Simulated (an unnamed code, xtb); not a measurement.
**Two isomers of C3H12B2Si**

Structure X is `BCB(C)C[SiH3]`, a singlet and structure Y is `CBCBC[SiH3]`, a singlet. Both are isolated molecules in the gas phase, relaxed with B3LYP/def2-SVP; each stands in its lowest conformer found.

X (Å):

```yaml
atoms:
  - { symbol: C, position_ang: [-0.8811, 0.0140, 0.3111] }
  - { symbol: C, position_ang: [1.7830, -0.4016, 0.8136] }
  - { symbol: C, position_ang: [0.9905, 0.5313, -1.6224] }
  - { symbol: B, position_ang: [-1.4259, -1.4393, 0.2126] }
  - { symbol: B, position_ang: [0.6355, 0.0461, -0.1725] }
  - { symbol: Si, position_ang: [1.0898, -0.9235, -2.8415] }
  - { symbol: H, position_ang: [-0.9869, -2.3060, 0.9336] }
  - { symbol: H, position_ang: [-2.2720, -1.7487, -0.5930] }
  - { symbol: H, position_ang: [-0.8386, 0.2561, 1.3920] }
  - { symbol: H, position_ang: [-1.5053, 0.7416, -0.2290] }
  - { symbol: H, position_ang: [1.4587, -1.0933, 1.6067] }
  - { symbol: H, position_ang: [2.6712, -0.8170, 0.3101] }
  - { symbol: H, position_ang: [2.1278, 0.5210, 1.3238] }
  - { symbol: H, position_ang: [1.9865, 1.0070, -1.6697] }
  - { symbol: H, position_ang: [0.2448, 1.2274, -2.0434] }
  - { symbol: H, position_ang: [-0.1840, -1.7031, -2.8491] }
  - { symbol: H, position_ang: [1.3376, -0.4172, -4.2238] }
  - { symbol: H, position_ang: [2.2000, -1.8489, -2.4692] }
```

Y (Å):

```yaml
atoms:
  - { symbol: C, position_ang: [-2.1670, -1.7256, 1.7291] }
  - { symbol: C, position_ang: [-0.6623, 0.6020, 1.6331] }
  - { symbol: C, position_ang: [1.8239, 0.4338, 0.4437] }
  - { symbol: B, position_ang: [-1.8591, -0.2947, 1.1666] }
  - { symbol: B, position_ang: [0.3300, 0.8779, 0.4477] }
  - { symbol: Si, position_ang: [2.0376, -1.2003, -0.5078] }
  - { symbol: H, position_ang: [-3.1220, -1.6633, 2.2886] }
  - { symbol: H, position_ang: [-1.4060, -2.1473, 2.4037] }
  - { symbol: H, position_ang: [-2.3689, -2.4425, 0.9132] }
  - { symbol: H, position_ang: [-2.6044, 0.1523, 0.3191] }
  - { symbol: H, position_ang: [-0.1670, 0.2492, 2.5515] }
  - { symbol: H, position_ang: [-1.1191, 1.6025, 1.7985] }
  - { symbol: H, position_ang: [-0.1041, 1.4346, -0.5388] }
  - { symbol: H, position_ang: [2.4654, 1.1490, -0.1012] }
  - { symbol: H, position_ang: [2.2431, 0.2617, 1.4499] }
  - { symbol: H, position_ang: [1.2309, -2.2906, 0.1168] }
  - { symbol: H, position_ang: [3.4729, -1.6103, -0.4880] }
  - { symbol: H, position_ang: [1.6048, -1.0499, -1.9275] }
```

Problem. Which of the two would you expect CCSD(T)/def2-SVP + ΔMP2/def2-TZVPP electronic energies to favour?

Solution. Too close to call at this level: CCSD(T)/def2-SVP + ΔMP2/def2-TZVPP gives E(Y) − E(X) = −0.35 kcal/mol.

Level by level:

```json
{"level": "B3LYP/def2-SVP", "geometry": "B3LYP/def2-SVP", "E(Y) − E(X) (kcal/mol)": "−1.93", "departure from the last row (kcal/mol)": "−1.58", "job, with rough time for the two": "optimisation, 2.4 min"}
{"level": "HF/def2-SVP", "geometry": "B3LYP/def2-SVP", "E(Y) − E(X) (kcal/mol)": "−1.59", "departure from the last row (kcal/mol)": "−1.24", "job, with rough time for the two": "part of the CCSD(T) run"}
{"level": "MP2/def2-SVP", "geometry": "B3LYP/def2-SVP", "E(Y) − E(X) (kcal/mol)": "−0.33", "departure from the last row (kcal/mol)": "+0.02", "job, with rough time for the two": "part of the CCSD(T) run"}
{"level": "CCSD(T)/def2-SVP", "geometry": "B3LYP/def2-SVP", "E(Y) − E(X) (kcal/mol)": "−0.39", "departure from the last row (kcal/mol)": "−0.04", "job, with rough time for the two": "single point"}
{"level": "CCSD(T)/def2-SVP + ΔMP2/def2-TZVPP", "geometry": "B3LYP/def2-SVP", "E(Y) − E(X) (kcal/mol)": "−0.35", "departure from the last row (kcal/mol)": "", "job, with rough time for the two": "single point, 65 s"}
```

As drawn, both hold the same kinds of bond in the same numbers.

The largest departure from CCSD(T)/def2-SVP + ΔMP2/def2-TZVPP is that of B3LYP/def2-SVP, 1.58 kcal/mol. Levels run at GFN2-xTB geometries aren't shown. The last row adds to CCSD(T) the change of the MP2 difference between the two basis sets, here +0.04 kcal/mol.

With thermal terms from frequencies at re-optimised GFN2-xTB minima (ideal gas, soft modes damped towards free rotors, one conformer each, 298.15 K, 1 atm): the zero-point term adds +0.22 kcal/mol; ΔH is −0.25 and ΔG −0.19 kcal/mol.

The correlated steps freeze 10 core orbitals. Programs: unnamed code, xtb 6.7.1; the last row on 4 threads of Arm Neoverse V1 on a shared host.

Wall times with 18 atoms in the input: unnamed code (10 runs), 0.18 to 73 s each. They ran on 4 threads of Arm Neoverse V1. Each time covers all that its run computed. The machines were shared, so the times are rough. The unnamed code was a development build.
